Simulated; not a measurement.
A set of 12 reactions (hydrolysis), with CCSD(T)/CBS values in kJ/mol:

```
                                                   reaction     ΔE
      `C[Si]1([SiH3])CC1` + H₂O → `O[Si]1([SiH3])CC1` + CH₄  -82.5
                      `NC#CC[SiH3]` + H₂O → `NC#CCO` + SiH₄   90.5
            `C[Si](N)(Cl)Br` + H₂O → `C[Si](O)(Cl)Br` + NH₃  -44.1
                `C=N[SiH](N)F` + H₂O → `C=N[SiH](N)O` + H–F   45.2
      `N#C[SiH2][SiH2]Cl` + H₂O → `O[SiH2][SiH2]Cl` + `C#N`  -39.8
       `[SiH3][SiH](Cl)Br` + H₂O → `O[SiH]([SiH3])Cl` + HBr    2.6
                  `C/N=C(\F)OC` + H₂O → `C/N=C(\O)OC` + H–F  -13.6
   `C#[C][GeH2][GaH2]` + H₂O → `C#[C][GeH2][OH]` + `[GaH3]`   23.8
`F[SiH]([SiH3])[GeH3]` + H₂O → `O[SiH]([SiH3])[GeH3]` + H–F   40.3
          `F[SiH2]O[SiH2]F` + H₂O → `O[SiH2]F` + `O[SiH2]F`   18.5
                 `C/N=C(\F)OC` + H₂O → `C/N=C(/O)F` + CH₃OH   19.0
              `N[Si](F)(F)Br` + H₂O → `N[Si](O)(F)Br` + H–F   36.9
```

Computed with an electronic-structure code on PBE0-D4/def2-TZVP structures; ΔE is electronic, products minus reactants. CBS: MP2 limit from def2 TZ/QZ plus the TZ coupled-cluster correction, frozen cores. This one scheme is used for every species. Double bonds are as drawn, so ΔE can hold a change between cis and trans. Functionals use def2-TZVPP. B3LYP here is the variant with VWN-RPA as its local correlation; programs differ in this. For Br, Ga, Ge outer-core shells are correlated without core-valence functions, which leaves a few kJ/mol of doubt a bond. Scalar relativity is left out up to krypton. Each species was taken in one conformer, which may not be the lowest.

Give the mean, mean absolute and largest difference (level minus CCSD(T)/CBS, kJ/mol) for: PBE-D4, PBE0-D4, B3LYP-D4, ωB97X-V, ωB97M-V, B2PLYP, PBE, r2SCAN, PBE0, HF/def2-TZVPP, SCS-MP2/def2-TZVPP, CCSD/def2-TZVPP, CCSD(T)/def2-TZVPP, SCS-MP2/def2-QZVPP. (An estimate is asked.)

The calculation gave: 
```csv
level,mean,mean absolute,largest
PBE-D4,-0.7,4.4,-10.7
PBE0-D4,-0.6,3.2,-6.8
B3LYP-D4,-2.8,4.5,-12.4
ωB97X-V,-3.8,5.6,-13.1
ωB97M-V,-2.9,4.4,-8.3
B2PLYP,-4.2,6.3,-11.7
PBE,-1.8,5.0,-14.7
r2SCAN,-3.2,5.4,-10.5
PBE0,-1.7,3.4,-10.4
HF/def2-TZVPP,-7.4,12.9,-27.9
SCS-MP2/def2-TZVPP,-3.8,4.0,-14.9
CCSD/def2-TZVPP,-3.4,3.8,-10.1
CCSD(T)/def2-TZVPP,-3.0,3.1,-8.3
SCS-MP2/def2-QZVPP,-2.1,2.6,-12.5
```

The largest T1 diagnostic in the set is 0.014, for `C#N` (customary mark 0.02).

CCSD(T)/CBS is a level of theory with its own doubt, and the functionals carry their triple-zeta basis error, so these figures describe this set and don't rank the functionals.

Wall-clock times of runs on species here (2 to 15 atoms): PBE-D4/def2-TZVPP single point (32 runs), 0.2 to 4.7 s each; B3LYP-D4/def2-TZVPP single point (32 runs), 0.25 to 11 s each; B97M-V/def2-TZVPP single point (29 runs), 0.45 to 18 s each; wB97M-V/def2-TZVPP single point (32 runs), 0.55 to 25 s each; PBE0-D4/def2-TZVP relaxation (32 runs), 0.76 to 83 s each; PBE0-D4/def2-TZVP vibrational analysis (29 runs), 0.8 s to 5.1 min each. They ran on 2 to 4 threads of various AMD EPYC, Arm Neoverse and Intel Xeon processors (where recorded). Some hosts were shared, and the program was a development build.
